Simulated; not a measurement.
The numbers below are computed, except where a source is named.
Problem. The mean radii <r> (bohr) of the occupied orbitals of an atom or ion are listed with their occupations. Code: a radial shooting solver on a logarithmic mesh with Libxc functionals. Model: scalar-relativistic Kohn-Sham, LDA (Slater exchange, VWN5 correlation), spin-polarised, spherical densities, finite nucleus; Fermi nuclear charge, rms radius of each element as measured or else 0.836 A^(1/3) + 0.57 fm.

orbital  occ.      <r>
1s up       1  0.01363
1s down     1  0.01362
2s up       1  0.05558
2s down     1  0.05561
2p up       1  0.05113

Name the element and its charge. Open shells, if any, are filled with parallel spins first.

Solution. Z = 92, uranium, charge +87: U87+ in [He] 2s2 2p1. The 1s radius gives Z: for a bare nucleus <r> = (2 gamma + 1)/(2Z) with gamma = sqrt(1 - (Z/c)^2), 0.01349 bohr for Z = 92, and screening makes it slightly larger (0.01363 here). The occupations add up to 5, and the charge is Z minus that.

The calculation behind this took 0.07 s on one thread (processor not recorded).
